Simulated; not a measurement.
Reaction (formal exchange of groups at a Ga–Si bond): `C[SiH2][GaH2]` + `O=CO` → `O=[C](O)[GaH2]` + `C[SiH3]`

Program: an electronic-structure code. Geometries: PBE0-D4/def2-TZVP. ΔE: electronic, gas phase. CBS: MP2 limit from def2 TZ/QZ plus the TZ coupled-cluster correction, frozen cores. This one scheme is used for every species. DFT in def2-TZVPP. For Ga outer-core shells are correlated without core-valence functions, which leaves a few kJ/mol of doubt a bond. Scalar relativity is left out up to krypton. One conformer a species, not always the lowest.

`C[SiH2][GaH2]`:

```xyz
10

C    -0.651    1.417   -0.443
Si    0.358   -0.154   -0.666
Ga    0.415   -1.588    1.275
H    -0.638    2.022   -1.352
H    -0.252    2.022    0.374
H    -1.690    1.180   -0.206
H     1.762    0.202   -1.032
H    -0.185   -0.938   -1.816
H    -0.339   -1.221    2.611
H     1.219   -2.943    1.255
```

`O=CO`:

```xyz
5

O    -0.074    1.083   -0.778
C    -0.345    0.058   -0.229
O     0.444   -0.580    0.639
H    -1.281   -0.503   -0.362
H     1.255   -0.058    0.729
```

`O=[C](O)[GaH2]`:

Cartesian coordinates in Å:
```
O -0.918 1.050 -1.047
C -0.469 0.492 -0.078
O -0.875 0.788 1.169
Ga 0.930 -0.932 -0.285
H -1.546 1.489 1.095
H 0.452 -2.399 -0.526
H 2.426 -0.488 -0.329
```

`C[SiH3]`:

```xyz
8

C     0.057    0.514   -0.841
Si   -0.051   -0.460    0.753
H    -0.752    0.235   -1.521
H     1.006    0.325   -1.347
H    -0.017    1.586   -0.647
H    -1.346   -0.203    1.439
H     1.050   -0.077    1.678
H     0.053   -1.920    0.486
```

| level | ΔE (kJ/mol) |
| --- | --- |
| LDA (SPW92) | 23.0 |
| PBE-D4 | 24.8 |
| ωB97M-V | 16.6 |
| B2PLYP | 15.6 |
| BHLYP | 18.3 |
| CCSD(T)/def2-SVP | 18.8 |
| MP2/def2-TZVPP | 15.3 |
| HF/def2-QZVPP | 16.7 |

Q: What does CCSD(T)/CBS give? (Best estimate.)

A: The calculation gave: +18.5 kJ/mol. The listed levels differ from it by 4.5, 6.3, -1.9, -2.9, -0.2, 0.3, -3.2, -1.8 kJ/mol.

Largest T1 diagnostic among the species: 0.017.

From r2SCAN to r2SCAN0 (25 % exact exchange), in def2-TZVPP and without D4, ΔE moves by +3.4 kJ/mol. Leaving LDA and LC-ωPBE aside and taking each functional with its dispersion term where it has one, the values, not all of them listed here, spread over 13.0 kJ/mol, from BLYP-D4 to PBE0-D4.

CCSD(T)/CBS has its own doubt, a few kJ/mol and more with outer-core shells, so smaller differences from it don't rank the levels.

Wall times of runs on species here (5 to 10 atoms): BLYP-D4/def2-TZVPP single point (4 runs), 0.65 to 3.9 s each on 2 to 4 threads; LC-wPBE/def2-TZVPP single point (4 runs), 0.75 to 4 s each on 2 to 4 threads; CCSD(T)/def2-SVP single point (4 runs), 0.35 to 7 s each on 2 to 4 threads; MP2/def2-QZVPP single point (2 runs), 29 to 33 s each on 2 threads; PBE0-D4/def2-TZVP relaxation (4 runs), 2.9 s to 2.5 min each on 2 to 4 threads; CCSD(T)/def2-QZVPP single point, 8 min on 2 threads. They ran on various AMD EPYC, Arm Neoverse and Intel Xeon processors. The hosts were shared, and the program was a development build.
